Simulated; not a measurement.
## Molecular dynamics of Si

The input (input.yaml):

```yaml
crystal:
  lattice:
    - [0.0, 5.519032, 5.519032]
    - [5.519032, 0.0, 5.519032]
    - [5.519032, 5.519032, 0.0]
  atoms:
    - { symbol: Si, position: [0.0, 0.0, 0.0] }
    - { symbol: Si, position: [0.125, 0.125, 0.125] }
    - { symbol: Si, position: [0.0, 0.0, 0.5] }
    - { symbol: Si, position: [0.125, 0.125, 0.625] }
    - { symbol: Si, position: [0.0, 0.5, 0.0] }
    - { symbol: Si, position: [0.125, 0.625, 0.125] }
    - { symbol: Si, position: [0.0, 0.5, 0.5] }
    - { symbol: Si, position: [0.125, 0.625, 0.625] }
    - { symbol: Si, position: [0.5, 0.0, 0.0] }
    - { symbol: Si, position: [0.625, 0.125, 0.125] }
    - { symbol: Si, position: [0.5, 0.0, 0.5] }
    - { symbol: Si, position: [0.625, 0.125, 0.625] }
    - { symbol: Si, position: [0.5, 0.5, 0.0] }
    - { symbol: Si, position: [0.625, 0.625, 0.125] }
    - { symbol: Si, position: [0.5, 0.5, 0.5] }
    - { symbol: Si, position: [0.625, 0.625, 0.625] }
basis:
  ecutwfc: 420.0
kpoints:
  mp_grid: { grid: [2, 2, 2] }
hamiltonian:
  xc: pbe
scf:
  occupations: { method: fermi_dirac, width: 0.24 }
  lower_state_search: "off"
md:
  timestep: 2
  n_steps: 270
  ensemble: nvt_langevin
  temperature: 300.0
  initial_velocities: maxwell_boltzmann
  seed: 506776
  friction: 0.02
  temperature_schedule: [{ n_steps: 270, end_temperature: 2800.0 }]
```

Launched with:

```bash
$ dft run input.yaml --threads 1 --pin off --max-ram 3072MiB --backend cpu --events-out ev --progress --plain --runs-dir out
```

It starts from a structure without forces on its atoms.

Output, in part (step lines):

```
md step     0: t =     0.00 fs  T =   281.2 K (target 300.0 K)  F+E_penalty+E_count = -10171.57615069 eV  E_kin = 0.581670 eV  (7 SCF iters)
md step     1: t =     2.00 fs  T =   309.6 K (target 304.6 K)  F+E_penalty+E_count = -10171.56532852 eV  E_kin = 0.640329 eV  (6 SCF iters)
md step     2: t =     4.00 fs  T =   301.0 K (target 313.9 K)  F+E_penalty+E_count = -10171.53418598 eV  E_kin = 0.622457 eV  (6 SCF iters)
md step     3: t =     6.00 fs  T =   256.2 K (target 323.1 K)  F+E_penalty+E_count = -10171.48665953 eV  E_kin = 0.529850 eV  (6 SCF iters)
md step     4: t =     8.00 fs  T =   246.5 K (target 332.4 K)  F+E_penalty+E_count = -10171.42885117 eV  E_kin = 0.509854 eV  (6 SCF iters)
md step     5: t =    10.00 fs  T =   236.4 K (target 341.7 K)  F+E_penalty+E_count = -10171.36127016 eV  E_kin = 0.488853 eV  (5 SCF iters)
md step     6: t =    12.00 fs  T =   203.3 K (target 350.9 K)  F+E_penalty+E_count = -10171.29029262 eV  E_kin = 0.420375 eV  (5 SCF iters)
md step     7: t =    14.00 fs  T =   171.2 K (target 360.2 K)  F+E_penalty+E_count = -10171.22401514 eV  E_kin = 0.354097 eV  (5 SCF iters)
[... lines left out ...]
md step   269: t =   538.00 fs  T =  2809.4 K (target 2786.1 K)  F+E_penalty+E_count = -10162.96816057 eV  E_kin = 5.810246 eV  (6 SCF iters)
md step   270: t =   540.00 fs  T =  2616.3 K (target 2795.4 K)  F+E_penalty+E_count = -10162.85840831 eV  E_kin = 5.410995 eV  (7 SCF iters)
```

The steps, from the saved trajectory:

```json
{"time (fs)": "0.0", "T (K)": "281", "potential energy less start (eV)": "0.000"}
{"time (fs)": "18.0", "T (K)": "158", "potential energy less start (eV)": "0.467"}
{"time (fs)": "36.0", "T (K)": "535", "potential energy less start (eV)": "0.499"}
{"time (fs)": "54.0", "T (K)": "312", "potential energy less start (eV)": "0.995"}
{"time (fs)": "72.0", "T (K)": "432", "potential energy less start (eV)": "0.783"}
{"time (fs)": "90.0", "T (K)": "560", "potential energy less start (eV)": "0.933"}
{"time (fs)": "108.0", "T (K)": "569", "potential energy less start (eV)": "1.186"}
{"time (fs)": "126.0", "T (K)": "662", "potential energy less start (eV)": "1.178"}
{"time (fs)": "144.0", "T (K)": "766", "potential energy less start (eV)": "1.340"}
{"time (fs)": "162.0", "T (K)": "942", "potential energy less start (eV)": "1.213"}
{"time (fs)": "180.0", "T (K)": "1107", "potential energy less start (eV)": "1.793"}
{"time (fs)": "198.0", "T (K)": "921", "potential energy less start (eV)": "2.020"}
{"time (fs)": "216.0", "T (K)": "893", "potential energy less start (eV)": "2.100"}
{"time (fs)": "234.0", "T (K)": "1500", "potential energy less start (eV)": "2.260"}
{"time (fs)": "252.0", "T (K)": "1019", "potential energy less start (eV)": "2.656"}
{"time (fs)": "270.0", "T (K)": "1082", "potential energy less start (eV)": "2.774"}
{"time (fs)": "288.0", "T (K)": "1322", "potential energy less start (eV)": "3.149"}
{"time (fs)": "306.0", "T (K)": "1808", "potential energy less start (eV)": "2.715"}
{"time (fs)": "324.0", "T (K)": "1572", "potential energy less start (eV)": "3.631"}
{"time (fs)": "342.0", "T (K)": "1257", "potential energy less start (eV)": "3.708"}
{"time (fs)": "360.0", "T (K)": "1733", "potential energy less start (eV)": "2.756"}
{"time (fs)": "378.0", "T (K)": "2066", "potential energy less start (eV)": "2.801"}
{"time (fs)": "396.0", "T (K)": "2088", "potential energy less start (eV)": "3.923"}
{"time (fs)": "414.0", "T (K)": "2019", "potential energy less start (eV)": "3.172"}
{"time (fs)": "432.0", "T (K)": "2306", "potential energy less start (eV)": "4.227"}
{"time (fs)": "450.0", "T (K)": "2051", "potential energy less start (eV)": "5.797"}
{"time (fs)": "468.0", "T (K)": "2506", "potential energy less start (eV)": "4.754"}
{"time (fs)": "486.0", "T (K)": "1930", "potential energy less start (eV)": "5.720"}
{"time (fs)": "504.0", "T (K)": "2771", "potential energy less start (eV)": "5.067"}
{"time (fs)": "522.0", "T (K)": "2704", "potential energy less start (eV)": "5.778"}
{"time (fs)": "540.0", "T (K)": "2616", "potential energy less start (eV)": "8.718"}
```

All steps were run. The schedule's set-point averaged 2175 K over the second half and the system 2040 K. A run of 0.54 ps of so small a system gives no equilibrium averages. Limits of this set-up: coarse k mesh.

Mean squared displacements from the first frame to the last, about the centre of mass: Si 0.26 Å².

Last frame:

```xyz
16
Lattice="0.0000 5.5190 5.5190 5.5190 0.0000 5.5190 5.5190 5.5190 0.0000" Properties=species:S:1:pos:R:3
Si -0.230 0.010 -0.104
Si 0.900 1.509 1.603
Si 2.786 2.752 0.171
Si 4.236 3.965 1.388
Si 2.118 0.023 3.102
Si 3.966 0.543 3.950
Si 5.042 2.262 2.398
Si 6.473 3.287 4.230
Si -0.444 2.573 3.248
Si 0.941 3.607 4.457
Si 3.021 4.938 2.765
Si 3.541 6.467 4.291
Si 3.281 2.764 5.604
Si 4.110 4.424 7.322
Si 5.478 5.273 5.544
Si 6.985 6.661 6.921
```

Time of the run: 28 min on 1 thread of Arm Neoverse V1 (shared host), peak memory 0.56 GiB.
